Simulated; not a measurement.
A set of 12 reactions (redistribution), with CCSD(T)/CBS values in kJ/mol:

```json
{"reaction": "`C[O][Ge]([OH])([O]C)[O]C` + `Cl[Si](Cl)(Cl)[SnH3]` → `C[O][Ge]([O]C)([O]C)[Si](Cl)(Cl)Cl` + `[OH][SnH3]`", "ΔE": "44.1"}
{"reaction": "`C[O][In]([CH3])[O]C` + `[CH3][GeH2][SeH]` → `C[O][InH][CH3]` + `C[O][GeH]([CH3])[SeH]`", "ΔE": "-7.6"}
{"reaction": "`[OH][GeH2][SiH2]S` + `[SiH3][GeH3]` → `[OH][GeH2][SiH3]` + `S[SiH2][GeH3]`", "ΔE": "5.7"}
{"reaction": "`CN[SiH2]NC` + `NC[SiH](O)O` → `CN[SiH2]CN` + `CN[SiH](O)O`", "ΔE": "-3.7"}
{"reaction": "`C[O][Al]([F])[SH]` + `N=[CH][SnH3]` → `N=[CH][Al]([F])[SH]` + `C[O][SnH3]`", "ΔE": "90.1"}
{"reaction": "`[OH][Ga]([F])[F]` + `N[SiH2][SiH](F)S` → `[F][Ga]([F])[F]` + `N[SiH2][SiH](O)S`", "ΔE": "30.9"}
{"reaction": "`COB(F)OC` + `[SH][Ga]([SH])[Br]` → `COB(F)Br` + `C[O][Ga]([SH])[SH]`", "ΔE": "129.0"}
{"reaction": "`SB(S)Br` + `SC1BO1` → `SB(S)S` + `BrC1BO1`", "ΔE": "25.9"}
{"reaction": "`CN[SiH](N)N` + `CO[SiH](C)F` → `CO[SiH](N)N` + `CN[SiH](C)F`", "ΔE": "-3.4"}
{"reaction": "`[CH3][SnH2][CH2][AlH2]` + `[OH][GaH][GaH2]` → `[CH3][SnH2][GaH2]` + `[OH][GaH][CH2][AlH2]`", "ΔE": "-27.5"}
{"reaction": "`C=[N][AlH2]` + `FC([SiH3])S` → `C=[N][AlH][SH]` + `FC[SiH3]`", "ΔE": "-151.1"}
{"reaction": "`[BH2][GaH][F]` + `[MgH][Cl]` → `[BH2][GaH2]` + `[F][Mg][Cl]`", "ΔE": "-75.7"}
```

Isolated molecules relaxed with PBE0-D4/def2-TZVP; ΔE leaves out vibrations. CBS: MP2 limit from def2 TZ/QZ plus the TZ coupled-cluster correction, frozen cores. This one scheme is used for every species. DFT in def2-TZVPP. B3LYP here is the variant with VWN-RPA as its local correlation; programs differ in this. Elements past krypton have def2 core potentials. For Br, Ga, Ge, In, Mg, Se, Sn outer-core shells are correlated without core-valence functions, which leaves a few kJ/mol of doubt a bond. Scalar relativity is left out up to krypton. One conformer a species, not always the lowest.

(1) Give the mean, mean absolute and largest difference (level minus CCSD(T)/CBS, kJ/mol) for: PBE-D4, r2SCAN-D4, PBE0-D4, B3LYP-D4, ωB97M-V, B2PLYP, PBE, B3LYP, HF/def2-TZVPP, MP2/def2-TZVPP, SCS-MP2/def2-TZVPP, MP2/def2-QZVPP, HF/CBS(def2), CCSD/CBS(def2). (Best estimate.)

The largest T1 diagnostic in the set is 0.016, for `SC1BO1` (customary mark 0.02).

CCSD(T)/CBS is a level of theory with its own doubt, and the functionals carry their triple-zeta basis error, so these figures describe this set and don't rank the functionals.

## Answers

(1) The program gave:
```json
{"level": "PBE-D4", "mean": "-0.7", "mean absolute": "4.6", "largest": "11.2"}
{"level": "r2SCAN-D4", "mean": "-0.6", "mean absolute": "2.6", "largest": "-7.6"}
{"level": "PBE0-D4", "mean": "0.0", "mean absolute": "3.0", "largest": "-7.8"}
{"level": "B3LYP-D4", "mean": "-0.2", "mean absolute": "3.7", "largest": "-10.3"}
{"level": "ωB97M-V", "mean": "0.6", "mean absolute": "3.1", "largest": "-9.9"}
{"level": "B2PLYP", "mean": "0.7", "mean absolute": "2.4", "largest": "7.4"}
{"level": "PBE", "mean": "0.2", "mean absolute": "3.5", "largest": "8.7"}
{"level": "B3LYP", "mean": "1.2", "mean absolute": "2.8", "largest": "7.9"}
{"level": "HF/def2-TZVPP", "mean": "2.7", "mean absolute": "9.7", "largest": "30.4"}
{"level": "MP2/def2-TZVPP", "mean": "-0.3", "mean absolute": "3.1", "largest": "-7.4"}
{"level": "SCS-MP2/def2-TZVPP", "mean": "0.1", "mean absolute": "2.7", "largest": "8.0"}
{"level": "MP2/def2-QZVPP", "mean": "-0.6", "mean absolute": "2.1", "largest": "-4.0"}
{"level": "HF/CBS(def2)", "mean": "2.2", "mean absolute": "9.1", "largest": "28.8"}
{"level": "CCSD/CBS(def2)", "mean": "0.3", "mean absolute": "1.5", "largest": "4.8"}
```

Wall-clock times of runs on species here (3 to 20 atoms): PBE-D4/def2-TZVPP single point (48 runs), 0.4 to 14 s each on 2 to 5 threads, plus one NVIDIA H100 GPU for 5 of the runs; B3LYP-D4/def2-TZVPP single point (48 runs), 0.55 to 18 s each on 2 to 5 threads, plus one NVIDIA H100 GPU for 5 of the runs; B97M-V/def2-TZVPP single point (33 runs), 1.2 to 22 s each on 2 to 5 threads, plus one NVIDIA H100 GPU for 3 of the runs; CCSD(T)/def2-QZVPP single point (4 runs), 6 s to 1.9 min each on 2 to 4 threads, plus one NVIDIA H100 GPU for one of the runs; PBE0-D4/def2-TZVP relaxation (48 runs), 1.7 s to 3.3 min each on 2 to 5 threads, plus one NVIDIA H100 GPU for 8 of the runs; PBE0-D4/def2-TZVP vibrational analysis (31 runs), 3.8 s to 6.9 min each on 2 to 4 threads, plus one NVIDIA H100 GPU for one of the runs. They ran on various AMD EPYC, Arm Neoverse and Intel Xeon processors (where recorded). Some hosts and some GPUs were shared, so the times are rough. The program was a development build.
